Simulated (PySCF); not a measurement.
H2ClGeN, singlet, at a GFN2-xTB geometry; PySCF with M062X/cc-pVDZ, IEF-PCM(toluene).

Here is a job for PySCF.
```python
from pyscf import gto, scf, dft, solvent

mol = gto.M(
    atom='''
Ge   -0.37220232   -0.18048691    0.53164545
Cl    0.88325084    1.18968921   -0.58368688
N    -0.34518352   -1.50914512   -0.70163336
H     0.13765245   -1.49664213   -1.58864365
H    -0.82615771   -2.38847766   -0.58990004
''',
    basis='cc-pvdz',
    verbose=4,
)

mf = dft.RKS(mol)
mf.xc = 'm062x'
mf = mf.PCM()
mf.with_solvent.method = 'IEF-PCM'
mf.with_solvent.eps = 2.3741
mf.with_solvent.r_probe = 0.5
mf.kernel()
```

### Question
What does PySCF print? Leave out banner, timings and long lists.

### Answer

```
PySCF version 2.14.0

[INPUT] verbose = 4
[INPUT] num. atoms = 5
[INPUT] num. electrons = 58
[INPUT] charge = 0
[INPUT] spin (= nelec alpha-beta = 2S) = 0
[INPUT] symmetry False subgroup None
[INPUT] Mole.unit = angstrom
[INPUT] Symbol           X                Y                Z      unit          X                Y                Z       unit  Magmom
[INPUT]  1 Ge    -0.372202320000  -0.180486910000   0.531645450000 AA   -0.703360447728  -0.341070828969   1.004664295871 Bohr   0.0
[INPUT]  2 Cl     0.883250840000   1.189689210000  -0.583686880000 AA    1.669102186892   2.248186780250  -1.103008345702 Bohr   0.0
[INPUT]  3 N     -0.345183520000  -1.509145120000  -0.701633360000 AA   -0.652302315513  -2.851870959024  -1.325894890258 Bohr   0.0
[INPUT]  4 H      0.137652450000  -1.496642130000  -1.588643650000 AA    0.260125430875  -2.828243732186  -3.002101408029 Bohr   0.0
[INPUT]  5 H     -0.826157710000  -2.388477660000  -0.589900040000 AA   -1.561211807598  -4.513568632042  -1.114749516470 Bohr   0.0

nuclear repulsion = 245.760347938405
number of shells = 22
number of NR pGTOs = 158
number of NR cGTOs = 69
basis = cc-pvdz
ecp = {}

******** <class 'pyscf.solvent._attach_solvent.PCMRKS'> ********
method = PCMRKS
initial guess = minao
damping factor = 0
level_shift factor = 0
DIIS = <class 'pyscf.scf.diis.CDIIS'>
diis_start_cycle = 1
diis_space = 8
diis_damp = 0
SCF conv_tol = 1e-09
SCF conv_tol_grad = None
SCF max_cycles = 50
direct_scf = True
direct_scf_tol = 1e-13
XC library pyscf.dft.libxc version 7.1.2
    S. Lehtola, C. Steigemann, M. J. T. Oliveira, and M. A. L. Marques,  SoftwareX 7, 1–5 (2018)
XC functionals = m062x
    Y. Zhao and D. G. Truhlar,  Theor. Chem. Acc. 120, 215 (2008)
    Y. Zhao and D. G. Truhlar,  Theor. Chem. Acc. 120, 215 (2008)
radial grids:
    Treutler-Ahlrichs [JCP 102, 346 (1995); DOI:10.1063/1.469408] (M4) radial grids

becke partition: Becke, JCP 88, 2547 (1988); DOI:10.1063/1.454033
pruning grids: <function nwchem_prune>
grids dens level: 3
symmetrized grids: False
atomic radii adjust function: <function treutler_atomic_radii_adjust>
small_rho_cutoff = 0
******** <class 'pyscf.solvent.pcm.PCM'> (In testing) ********

WARN: PCM is an experimental feature. It is still in testing.
Features and APIs may be changed in the future.

lebedev_order = 29 (302 grids per sphere)
eps = 2.3741
frozen = False
Set gradient conv threshold to 3.16228e-05
Initial guess from minao.
tot grids = 73040
PCM E_diel = -2.12968170535657e-05
Solvent Energy = -2.12968170535657e-05
init E= -2592.63993099323
  HOMO = -0.268949882214205  LUMO = -0.0658549245170721  gap/eV = 5.52650
PCM E_diel = -0.00297738768867683
Solvent Energy = -0.00297738768867683
cycle= 1 E= -2593.11975848652  delta_E= -0.48  |g|= 0.375  |ddm|= 1.93
  HOMO = -0.289328029561297  LUMO = -0.0322859426969448  gap/eV = 6.99447
PCM E_diel = -0.00172747632143475
Solvent Energy = -0.00172747632143475
cycle= 2 E= -2593.12169251719  delta_E= -0.00193  |g|= 0.397  |ddm|= 0.686
  HOMO = -0.310328915812792  LUMO = -0.027317845078636  gap/eV = 7.70112
PCM E_diel = -0.00138108471085691
Solvent Energy = -0.00138108471085691
cycle= 3 E= -2593.15996199287  delta_E= -0.0383  |g|= 0.0561  |ddm|= 0.312
  HOMO = -0.309725970426907  LUMO = -0.0232397367106172  gap/eV = 7.79569
PCM E_diel = -0.00159313047925163
Solvent Energy = -0.00159313047925163
cycle= 4 E= -2593.16069451642  delta_E= -0.000733  |g|= 0.0176  |ddm|= 0.0588
  HOMO = -0.309749037783865  LUMO = -0.0235101003123535  gap/eV = 7.78896
PCM E_diel = -0.00154351173009145
Solvent Energy = -0.00154351173009145
cycle= 5 E= -2593.16078820833  delta_E= -9.37e-05  |g|= 0.00178  |ddm|= 0.0207
  HOMO = -0.309597397345011  LUMO = -0.0233702721927855  gap/eV = 7.78864
PCM E_diel = -0.00154095167475489
Solvent Energy = -0.00154095167475489
cycle= 6 E= -2593.1607897429  delta_E= -1.53e-06  |g|= 0.000429  |ddm|= 0.00349
  HOMO = -0.309658759264654  LUMO = -0.0234532555344238  gap/eV = 7.78805
PCM E_diel = -0.00154060803779304
Solvent Energy = -0.00154060803779304
cycle= 7 E= -2593.1607898468  delta_E= -1.04e-07  |g|= 7.91e-05  |ddm|= 0.000973
  HOMO = -0.309640583072144  LUMO = -0.0234374171874712  gap/eV = 7.78798
PCM E_diel = -0.00154058167631062
Solvent Energy = -0.00154058167631062
cycle= 8 E= -2593.16078985117  delta_E= -4.37e-09  |g|= 2.62e-05  |ddm|= 0.000209
  HOMO = -0.309643570702004  LUMO = -0.0234395273811434  gap/eV = 7.78801
PCM E_diel = -0.00154057673394826
Solvent Energy = -0.00154057673394826
cycle= 9 E= -2593.16078985152  delta_E= -3.57e-10  |g|= 5.88e-06  |ddm|= 5.11e-05
  HOMO = -0.309642589457293  LUMO = -0.0234386626957632  gap/eV = 7.78801
PCM E_diel = -0.00154056353747974
Solvent Energy = -0.00154056353747974
Extra cycle  E= -2593.16078985155  delta_E= -2.86e-11  |g|= 3.95e-06  |ddm|= 1.15e-05
converged SCF energy = -2593.16078985155
```
